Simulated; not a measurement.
Reactions of C₃H₉B, SMILES `BC(C)C`.

Program: an electronic-structure code. Geometries: PBE0-D4/def2-TZVP. ΔE: electronic, gas phase. CCSD(T)/CBS adds triple-zeta CCSD(T) − MP2 to the extrapolated MP2 energy (def2 sets, frozen cores). This one scheme is used for every species. Functionals use def2-TZVPP. For Mg outer-core shells are correlated without core-valence functions, which leaves a few kJ/mol of doubt a bond. One conformer a species, not always the lowest.

| reaction | ωB97X-V (kcal/mol) | r2SCAN-D4 (kcal/mol) | CCSD/CBS(def2) (kcal/mol) | CCSD(T)/CBS(def2) (kcal/mol) |
| --- | --- | --- | --- | --- |
| `BC(C)C` + `O[SiH3]` → `BC(C)O[SiH3]` + CH₄ | 7.4 | 7.4 | 9.0 | 8.9 |
| `BC(C)C` + `CC(F)[SiH3]` → `BC(C)(F)[SiH3]` + `CCC` | -3.3 | -5.8 | -2.7 | -3.6 |
| `BC(C)C` + `[OH][AlH][OH]` → `B[O][AlH][OH]` + `CCC` | -35.8 | -36.2 | -35.9 | -35.4 |
| `BC(C)C` + `O[SiH2]S[SiH3]` → `BO[SiH2]S[SiH3]` + `CCC` | -33.7 | -33.7 | -34.0 | -33.8 |
| `BC(C)C` + `[SiH3][CH]1[NH][AlH]1` → `B[SiH2][CH]1[NH][AlH]1` + `CCC` | 5.1 | 4.0 | 4.8 | 4.8 |
| `BC(C)C` + `C=CCN` → `BNCC=C` + `CCC` | -40.4 | -41.5 | -40.3 | -40.7 |
| `BC(C)C` + `[NH2][MgH]` → `C[CH](C)[Mg][NH2]` + BH₃ | 12.9 | 12.9 | 10.1 | 9.7 |
| `BC(C)C` + `OC[SiH2]Cl` → `BOC[SiH2]Cl` + `CCC` | -36.8 | -37.0 | -37.0 | -37.0 |

Largest T1 diagnostic: 0.015, for `B[SiH2][CH]1[NH][AlH]1`.

Wall-clock times of runs on species here (4 to 14 atoms): PBE0-D4/def2-TZVPP single point (20 runs), 0.25 to 6 s each; PBE0-D4/def2-TZVP vibrational analysis (16 runs), 1.7 s to 5.3 min each. They ran on 2 to 4 threads of various AMD EPYC, Arm Neoverse and Intel Xeon processors (where recorded). Some hosts were shared with other jobs. The program was a development build.
